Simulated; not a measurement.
**Relative stability**

The two ends of one reaction step of CH5BClN, closed shell (PBE0-D4/def2-TZVP).

A:

B1  (-1.386, -1.317, -0.708)
C2  (0.994, 1.311, 0.354)
N3  (-0.979, -2.211, 0.038)
H4  (0.833, 0.271, 0.638)
Cl5  (-1.945, -0.092, -1.731)
H6  (1.232, 1.364, -0.708)
H7  (0.090, 1.886, 0.551)
H8  (1.820, 1.724, 0.932)
H9  (-0.659, -2.936, 0.633)
(Å)

B:

B1  (-0.384, -0.188, -0.272)
C2  (0.468, 1.101, -0.035)
N3  (-0.188, -1.383, 0.408)
H4  (0.527, -1.494, 1.106)
Cl5  (-1.696, -0.151, -1.483)
H6  (0.948, 1.417, -0.965)
H7  (-0.175, 1.931, 0.273)
H8  (1.244, 0.971, 0.724)
H9  (-0.745, -2.204, 0.244)
(Å)

Basis: def2-TZVPP; cores frozen in the correlated methods. B3LYP uses VWN-RPA correlation.

Problem. Which structure is lower at CCSD(T), and by how much? (Judge from chemistry; the value comes from the calculation.)

Solution. By the calculation: B, by 40.98 kcal/mol (electronic energy, against the other). By their contacts, A is a complex of BNHCl ([NH][B][Cl]) + CH₄ and B is CH₅BClN ([CH3][B]([NH2])[Cl]).

All methods give the same order:

```json
{"method": "SPW92", "E(B) − E(A) (kcal/mol)": "-48.78"}
{"method": "PBE-D4", "E(B) − E(A) (kcal/mol)": "-41.46"}
{"method": "BLYP-D4", "E(B) − E(A) (kcal/mol)": "-36.33"}
{"method": "r2SCAN-D4", "E(B) − E(A) (kcal/mol)": "-43.24"}
{"method": "B97M-V", "E(B) − E(A) (kcal/mol)": "-41.91"}
{"method": "PBE0-D4", "E(B) − E(A) (kcal/mol)": "-45.05"}
{"method": "B3LYP-D4", "E(B) − E(A) (kcal/mol)": "-39.74"}
{"method": "r2SCAN0-D4", "E(B) − E(A) (kcal/mol)": "-45.74"}
{"method": "BHLYP-D4", "E(B) − E(A) (kcal/mol)": "-43.55"}
{"method": "CAM-B3LYP-D4", "E(B) − E(A) (kcal/mol)": "-41.90"}
{"method": "wB97X-V", "E(B) − E(A) (kcal/mol)": "-44.21"}
{"method": "wB97M-V", "E(B) − E(A) (kcal/mol)": "-42.67"}
{"method": "B2PLYP", "E(B) − E(A) (kcal/mol)": "-39.27"}
{"method": "PBE-QIDH", "E(B) − E(A) (kcal/mol)": "-45.53"}
{"method": "RPA on PBE", "E(B) − E(A) (kcal/mol)": "-39.27"}
{"method": "HF", "E(B) − E(A) (kcal/mol)": "-42.03"}
{"method": "MP2", "E(B) − E(A) (kcal/mol)": "-40.77"}
{"method": "CCSD", "E(B) − E(A) (kcal/mol)": "-41.74"}
{"method": "CCSD(T)", "E(B) − E(A) (kcal/mol)": "-40.98"}
```

No T1 diagnostic of these runs exceeds 0.012.

Labels in which every atom is bracketed show which atoms are joined, not bond orders.

For scale, one of the runs: CCSD(T)/def2-TZVPP, 205 basis functions, launched by `dft run in.yaml --threads 4 --pin off --events-out ev --progress --plain --max-ram 9574MiB`. The run took 38 s on 4 CPU threads of an Arm Neoverse V1 (shared host), with 2.7 GiB of host memory at its peak.
